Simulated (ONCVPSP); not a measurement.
**Building the ONCV potential for Ni (LDA (Perdew-Zunger), scalar-relativistic).**

* Element: Ni (Z = 28)
* Generator: ONCVPSP 4.0.1
* Type: optimised norm-conserving Vanderbilt (ONCV)
* Functional: LDA (Perdew-Zunger)
* Relativity: scalar-relativistic
* Frozen core: [Ar]
* Valence charge: 10
* Reference configuration: 3d8 4s1.5 (charge +0.5)
* Partial waves: 4s: rc 1.75 bohr, ncon 3, nbas 6, qcut 3.9 1/bohr, 2 projectors, debl 2.8 Ha; p scattering state at 0.19 Ha: rc 1.70 bohr, ncon 3, nbas 5, qcut 3.8 1/bohr, 2 projectors, debl 1.5 Ha; 3d: rc 1.70 bohr, ncon 4, nbas 9, qcut 10 1/bohr, 1 projector
* Local potential: polynomial inside 1.60 bohr (lpopt 5, dvloc0 4 Ha)
* Core correction: Teter function, fcfact 2.5, rcfact 1.15

(1) Does this generation succeed?

## Answers

(1) No. ONCVPSP 4.0.1 stopped with "test_data: must have ncon+3 <= nbas <= ncon+5, l= 1": the input breaks a rule of the program on the basis size: nbas must lie between ncon + 3 and ncon + 5.

Run time: the ONCVPSP run behind this lasted 0.01 s of wall time on one thread (processor not recorded).
